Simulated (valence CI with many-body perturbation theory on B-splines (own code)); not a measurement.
The numbers below are computed, except where a source is named.
# Sensitivity of CI+MBPT for Ra⁶⁶⁺

Method: relativistic CI+MBPT: four valence electrons over a frozen Dirac-Fock core [Ar], a basis of 6 s, 6 p, 5 d, 5 f, 1 g functions for each j, with the one-electron correlation potential Σ1, the two-electron term Σ2, the three-electron term Σ3, Breit, model QED; selected CI, second order for the rest, scaled by the run's own slope (own B-spline code, finite nucleus).

No measured spectrum was set against this ion. As an estimate, large intervals hold to a few tenths of a per cent, small ones and those within an open d or f shell to about a per cent. The list stops below the first excitations out of the core. Only levels of the ground parity were solved; by the run's estimate the other parity begins above the list, which can be wrong where configurations are misplaced.

The reference run has the lowest level (3d3/2^4) J=0 and an ionisation energy of 7725.19 eV. Its largest variational space holds 7362 state functions.

Levels are named by their leading jj configuration (3d3/2^4 stands for four electrons in 3d with j = 3/2), which in mixed levels can hold well under half, so a name can repeat and another be missing.

Changed runs:
A. cutoff of virtual states (hartree) 15488 → 16320; QED terms on → off
B. correlating orbitals by l 3 3 3 3 1 → 6 1 2 4 3
C. shift of the energy in Σ1 (hartree) 0 → -40.833
D. cutoff of virtual states (hartree) 15488 → 272.22 (bad on purpose)

Excitation energies of the reference run in cm⁻¹, and shifts in cm⁻¹:

```
                 Level  Reference      A       B        C      D
   (3d3/2^3 3d5/2) J=1    1242660  -3350     +36  +176143   -675
   (3d3/2^3 3d5/2) J=4    1353720  -3355     -47  +176161   -316
   (3d3/2^3 3d5/2) J=2    1402650  -3387     -52  +177657   -332
   (3d3/2^3 3d5/2) J=3    1432610  -3376     -60  +177135   -198
Ionisation energy (eV)    7725.19  -0.44  +0.018   +11.88  -0.80
```

Run times: 5 timed runs behind this took 8.8 to 14 s of wall time each (median 13 s), on one thread of Arm Neoverse V2. The hosts were shared with other jobs, which can slow a run.
